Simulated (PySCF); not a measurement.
Someone meant to run PySCF with DF-MP2/cc-pVDZ on CH3NO, charge -1, doublet, geometry from GFN2-xTB (a state made from the parent by changing its charge; the spin is typed, not shown lowest).

Here is a job for PySCF.
```python
from pyscf import gto, scf, mp

mol = gto.M(
    atom='''
N    -1.07785537    0.31335056    0.41414288
C     0.38970142    0.28650569    0.19813240
O     0.92419251   -0.65664901   -0.52447240
H    -1.35693251   -0.66603695    0.48526547
H    -1.56810071    0.66562888   -0.42659486
H     0.73827219    1.34111212    0.04931396
''',
    basis='cc-pvdz',
    charge=-1,
    spin=1,
    verbose=3,
)

mf = scf.UHF(mol)
mf = mf.density_fit(auxbasis='def2-universal-jkfit')
mf.kernel()

pt = mp.MP2(mf, frozen=[1, 2, 3])
pt.kernel()
print('E(MP2) = %.10f' % pt.e_tot)
```

What the program printed (banner, timings and long lists left out):

```
converged SCF energy = -168.84014420529  <S^2> = 0.76473864  2S+1 = 2.0146847
E(DFUMP2) = -169.269998525853  E_corr = -0.429854320562361
E(SCS-DFUMP2) = -169.254891206653  E_corr = -0.414747001362366
E(MP2) = -169.2699985259
```

Find the mistake and give the fix.

The frozen orbitals were listed from 1, but PySCF counts from 0. The run ends without an error, but with the wrong result: -169.27000 Eh against -169.32683 Eh for the correct input (35.66 kcal/mol). Signs: MP2 correlation energy -0.4299 Eh in place of -0.4867 Eh. Mend: frozen=3.
```diff
-pt = mp.MP2(mf, frozen=[1, 2, 3])
+pt = mp.MP2(mf, frozen=3)
 pt.kernel()
```
